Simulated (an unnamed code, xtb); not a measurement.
One start relaxed at several levels (xtb for GFN2-xTB, else the unnamed code in def2-TZVP; the unnamed code runs restricted): C3H6Ge (intended: SMILES [GeH3][C]1=CC1), every atom displaced at random, sigma 0.10 A.

```xyz
10

Ge     0.1038     1.3459    -1.0878
C     -0.0932    -0.0853     0.2250
C     -0.7070    -1.0188     0.9122
C      0.6367    -1.1645     0.8247
H      0.3415     0.7716    -2.4942
H      0.7415     2.4830    -0.5659
H     -1.6747     1.7205    -1.2829
H     -1.6875    -1.4070     1.4341
H      1.0526    -1.9444     0.2216
H      1.2863    -0.7011     1.8130
```
Charge 0, spin multiplicity 1.

Bonds are judged by distance (1.2 times the sum of covalent radii, 1.32 for bridging hydrogen, 1.5 where pieces are held stiffly; atoms across a flat four-ring of two O, N, S or halogen bridges, and doubly bridged s-block atoms, are not joined).

```tsv
level	first stationary point	lowering from it (kcal/mol)	final structure	point group	C–C bonds (Å)	C–Ge bonds (Å)	C–H bonds (Å)	lowest mode (cm⁻¹)	rough cost (core-s, shared machine)
GFN2-xTB	minimum	0.0	same bonds	Cs	1.305 to 1.519	1.905	1.063 to 1.085	90	-
PBE	minimum	0.0	same bonds	Cs	1.306 to 1.531	1.925	1.085 to 1.098	91	300
PBE0	minimum	0.0	same bonds	Cs	___	___	___	93	400
```

Problem. Estimate the withheld PBE0 entries.

Solution. 
- PBE0, C–C bonds (Å): 1.295 to 1.518
- PBE0, C–Ge bonds (Å): 1.914
- PBE0, C–H bonds (Å): 1.077 to 1.090

The multiplicity was held at 1; other spin states were not compared, and one may lie lower.
GFN2-xTB: Another start of this set ends 33.0 kcal/mol lower at this level (bonds 1 C–C, 2 C–Ge, 6 C–H; C1).
PBE: Another start of this set ends 29.3 kcal/mol lower at this level (bonds 1 C–C, 2 C–Ge, 6 C–H; Cs).
PBE0: Another start of this set ends 28.0 kcal/mol lower at this level (bonds 1 C–C, 2 C–Ge, 6 C–H; Cs).
